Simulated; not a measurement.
Ionisation ladder of mendelevium, from Md44+ to Md65+. Each ion is in the ground configuration listed by NIST, and IE = E(next ion) - E(this ion). All-electron calculation, Dirac Kohn-Sham, PBE, spin-unpolarised, spherical densities, finite nucleus; open shells fill j = l - 1/2 first; Fermi nuclear charge, rms radius 5.89 fm (estimated from 0.836 A^(1/3) + 0.57 fm). Program: a radial shooting solver on a logarithmic mesh with Libxc functionals.

species,configuration,"IE, Delta-SCF (eV)",<r> HOMO (bohr),"IE, NIST (eV)",kind,error (eV)
Md44+,[Kr] 4d10 4f11,2225.0,0.281,2110,theory,+115.0
Md45+,[Kr] 4d10 4f10,2304.6,0.278,2200,theory,+104.6
Md46+,[Kr] 4d10 4f9,2385.2,0.276,2290,theory,+95.2
Md47+,[Kr] 4d10 4f8,2466.8,0.274,2390,theory,+76.8
Md48+,[Kr] 4d10 4f7,2549.4,0.271,2480,theory,+69.4
Md49+,[Kr] 4d10 4f6,2658.9,0.265,2580,theory,+78.9
Md50+,[Kr] 4d10 4f5,2744.6,0.263,2680,theory,+64.6
Md51+,[Kr] 4d10 4f4,2831.2,0.261,2760,theory,+71.2
Md52+,[Kr] 4d10 4f3,2918.9,0.259,2860,theory,+58.9
Md53+,[Kr] 4d10 4f2,3007.5,0.257,2950,theory,+57.5
Md54+,[Kr] 4d10 4f1,3097.2,0.255,3050,theory,+47.2
Md55+,[Kr] 4d10,3516.4,0.281,3513,theory,+3.4
Md56+,[Kr] 4d9,3598.5,0.280,3592,theory,+6.5
Md57+,[Kr] 4d8,3681.0,0.278,3675,theory,+6.0
Md58+,[Kr] 4d7,3764.2,0.277,3762,theory,+2.2
Md59+,[Kr] 4d6,3847.8,0.275,3845,theory,+2.8
Md60+,[Kr] 4d5,3932.0,0.274,3926,theory,+6.0
Md61+,[Kr] 4d4,4115.1,0.265,4109,theory,+6.1
Md62+,[Kr] 4d3,4202.7,0.264,4194,theory,+8.7
Md63+,[Kr] 4d2,4290.8,0.262,4286,theory,+4.8
Md64+,[Kr] 4d1,4379.4,0.261,4371,theory,+8.4
Md65+,[Kr],4726.4,0.274,4720,theory,+6.4

Reference values: NIST Atomic Spectra Database (exp. = measured, semi-emp. = semi-empirical, theory = theoretical value adopted there). The ionisation energy per charge of the ion left behind rises most, in proportion, at Md55+ ([Kr] 4d10), from 56.312 to 62.793 eV. Spin polarisation and multiplet splitting are left out, so open shells lie too high by an amount that depends on their filling.

Beside tabulated values, note that spin-unpolarised runs miss the spin-polarisation part of the exchange energy of open shells.

Time and hardware: 23 timed runs behind this needed 0.08 to 0.11 s of wall time each (median 0.1 s), on one thread (processor not recorded).
